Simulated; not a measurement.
Two members of one family (Oligo(dimethylsilane)), computed with an electronic-structure code in the gas phase. The two geometries come from different levels. A negative affinity means that the extra electron isn't bound at that geometry and level; within about 0.2 eV of zero the sign isn't settled. Binding counts from free atoms in the multiplicity of their measured ground term, without zero-point energy. Sets without diffuse functions give affinities that are too small. A dash marks a value that wasn't run or was left out as unsound. The structures are stationary points that may keep the symmetry of their start. Remarks come from the PBE and PBE0 runs and from stability tests at other levels; not every state was tested. A HOMO above zero means that the electron is unbound at that level and held by the basis, or that self-interaction error raises the level; the energy of removing that electron tells which.

First: C[Si](C)(C)[Si](C)(C)[Si](C)(C)[Si](C)(C)[Si](C)(C)[Si](C)(C)[Si](C)(C)C (singlet, charge 0, PBE-D4/def2-SVP geometry).

```xyz
71

C    -3.737   -4.703   -2.283
Si   -2.958   -2.983   -2.043
C    -3.896   -1.733   -3.126
C    -1.143   -3.045   -2.603
Si   -3.176   -2.369    0.226
C    -5.031   -2.036    0.553
C    -2.624   -3.814    1.348
Si   -1.969   -0.399    0.731
C    -2.034    0.789   -0.761
C    -2.829    0.457    2.208
Si    0.235   -0.900    1.409
C     0.120   -1.666    3.158
C     1.107   -2.158    0.270
Si    1.554    1.059    1.555
C     0.506    2.536    2.162
C     2.934    0.740    2.840
Si    2.612    1.542   -0.498
C     4.044    0.301   -0.737
C     1.430    1.408   -1.992
Si    3.494    3.731   -0.442
C     4.648    3.985   -1.933
C     2.080    5.000   -0.539
C     4.483    4.021    1.158
H    -3.685   -5.021   -3.346
H    -3.215   -5.469   -1.673
H    -4.806   -4.702   -1.982
H    -4.967   -1.681   -2.840
H    -3.847   -2.027   -4.197
H    -3.469   -0.715   -3.032
H    -1.075   -3.346   -3.671
H    -0.655   -2.055   -2.497
H    -0.557   -3.774   -2.008
H    -5.645   -2.931    0.317
H    -5.400   -1.196   -0.071
H    -5.206   -1.772    1.617
H    -2.757   -3.561    2.421
H    -1.555   -4.067    1.188
H    -3.225   -4.723    1.136
H    -1.529    1.749   -0.526
H    -3.088    1.013   -1.032
H    -1.538    0.355   -1.652
H    -2.311    1.398    2.484
H    -2.842   -0.203    3.099
H    -3.881    0.707    1.955
H    -0.484   -2.595    3.152
H     1.133   -1.916    3.541
H    -0.348   -0.958    3.873
H     2.125   -2.381    0.653
H     0.543   -3.113    0.222
H     1.208   -1.772   -0.763
H    -0.002    2.294    3.118
H     1.147    3.426    2.334
H    -0.273    2.814    1.424
H     2.499    0.528    3.839
H     3.607    1.617    2.934
H     3.552   -0.133    2.547
H     4.772    0.367    0.098
H     4.591    0.511   -1.680
H     3.670   -0.742   -0.782
H     1.973    1.629   -2.934
H     1.000    0.388   -2.076
H     0.588    2.123   -1.906
H     5.500    3.275   -1.905
H     4.106    3.826   -2.888
H     5.064    5.016   -1.945
H     1.382    4.895    0.316
H     2.479    6.036   -0.529
H     1.495    4.871   -1.472
H     3.830    3.952    2.052
H     5.295    3.274    1.272
H     4.949    5.030    1.155
```

```csv
level,HOMO (eV),LUMO (eV),gap (eV),vertical IE (eV),vertical EA (eV),vertical triplet (eV),binding per atom (eV)
PBE-D4/def2-SVP,-4.99,-0.64,4.35,6.74,-0.81,4.18,4.00
r2SCAN-D4/def2-SVP,-5.23,-0.53,4.70,–,–,–,3.96
PBE0-D4/def2-SVP,-6.00,0.06,6.06,7.18,-1.03,4.68,3.98
```

Remarks: HOMO above zero (-1 doublet).

Second: C[Si](C)(C)[Si](C)(C)[Si](C)(C)[Si](C)(C)[Si](C)(C)[Si](C)(C)[Si](C)(C)[Si](C)(C)C (singlet, charge 0, r2SCAN-D4/def2-SVP geometry).

```xyz
80

C     6.553    2.503   -2.926
Si    5.181    1.540   -2.042
C     5.701   -0.278   -1.942
C     5.004    2.243   -0.294
Si    3.189    1.787   -3.278
C     3.614    1.580   -5.123
C     2.502    3.543   -3.025
Si    1.528    0.209   -2.725
C     2.106   -1.532   -3.230
C    -0.028    0.640   -3.735
Si    1.023    0.205   -0.422
C     2.357   -0.787    0.503
C     0.966    1.979    0.260
Si   -1.084   -0.806   -0.095
C    -1.202   -2.407   -1.113
C    -2.438    0.398   -0.664
Si   -1.336   -1.350    2.186
C    -0.268   -2.886    2.543
C    -0.724    0.075    3.285
Si   -3.564   -1.928    2.719
C    -4.298   -2.969    1.305
C    -3.517   -3.019    4.282
Si   -5.008   -0.122    3.182
C    -4.262    1.029    4.486
C    -6.618   -0.845    3.874
C    -5.430    0.890    1.641
H     6.729    2.111   -3.940
H     7.503    2.435   -2.370
H     6.297    3.572   -3.021
H     5.802   -0.721   -2.946
H     6.674   -0.379   -1.432
H     4.966   -0.882   -1.384
H     4.248    1.704    0.299
H     4.713    3.306   -0.320
H     5.964    2.174    0.248
H     2.716    1.691   -5.754
H     4.048    0.588   -5.329
H     4.346    2.341   -5.446
H     1.601    3.705   -3.642
H     3.246    4.305   -3.314
H     2.225    3.723   -1.974
H     1.338   -2.288   -2.995
H     2.304   -1.579   -4.314
H     3.032   -1.817   -2.705
H    -0.816   -0.118   -3.592
H    -0.443    1.617   -3.438
H     0.200    0.686   -4.813
H     3.366   -0.391    0.309
H     2.190   -0.755    1.593
H     2.349   -1.846    0.195
H     0.233    2.592   -0.290
H     0.683    1.988    1.325
H     1.949    2.471    0.168
H    -2.160   -2.923   -0.939
H    -1.125   -2.196   -2.193
H    -0.391   -3.107   -0.850
H    -2.325    0.652   -1.731
H    -2.399    1.339   -0.090
H    -3.442   -0.038   -0.524
H    -0.304   -3.148    3.614
H    -0.621   -3.759    1.971
H     0.787   -2.712    2.273
H    -1.214    1.026    3.023
H     0.364    0.215    3.169
H    -0.924   -0.124    4.351
H    -5.310   -3.328    1.561
H    -3.672   -3.854    1.098
H    -4.374   -2.387    0.371
H    -3.103   -2.472    5.144
H    -4.529   -3.361    4.555
H    -2.892   -3.913    4.120
H    -3.361    1.539    4.109
H    -4.990    1.807    4.778
H    -3.977    0.479    5.398
H    -7.344   -0.044    4.094
H    -7.092   -1.538    3.159
H    -6.439   -1.400    4.811
H    -4.543    1.398    1.228
H    -5.856    0.259    0.843
H    -6.177    1.665    1.886
```

**Question.** Estimate the same table for the second.

**Answer.** 
```tsv
level	HOMO (eV)	LUMO (eV)	gap (eV)	vertical IE (eV)	vertical EA (eV)	vertical triplet (eV)	binding per atom (eV)
PBE-D4/def2-SVP	-4.87	-0.76	4.11	6.57	-0.65	3.92	4.00
r2SCAN-D4/def2-SVP	-5.11	-0.67	4.43	–	–	–	3.96
PBE0-D4/def2-SVP	-5.87	-0.09	5.78	7.01	-0.85	4.39	3.98
```

Remarks: HOMO above zero (-1 doublet).

Wall time of the runs: PBE-D4/def2-SVP single point (8 runs, 71 to 80 atoms), 7.5 to 19 s each; PBE0-D4/def2-SVP single point (8 runs, 71 to 80 atoms), 8 to 23 s each; r2SCAN-D4/def2-SVP single point (2 runs, 71 to 80 atoms), 11 to 16 s each; PBE-D4/def2-SVP relaxation (71 atoms), 38 s; r2SCAN-D4/def2-SVP relaxation (80 atoms), 98 s. They ran on one NVIDIA H100 GPU, with 2 threads of AMD EPYC 7R13. Launch command: `dft run in.yaml --threads 2 --pin off --events-out ev --progress --plain --max-ram 32768MiB --backend cuda --devices 0, --max-vram 18GiB`. The times give a sense of scale, and aren't a controlled comparison. The hosts and some GPUs were shared, so the times are rough. The program was a development build.
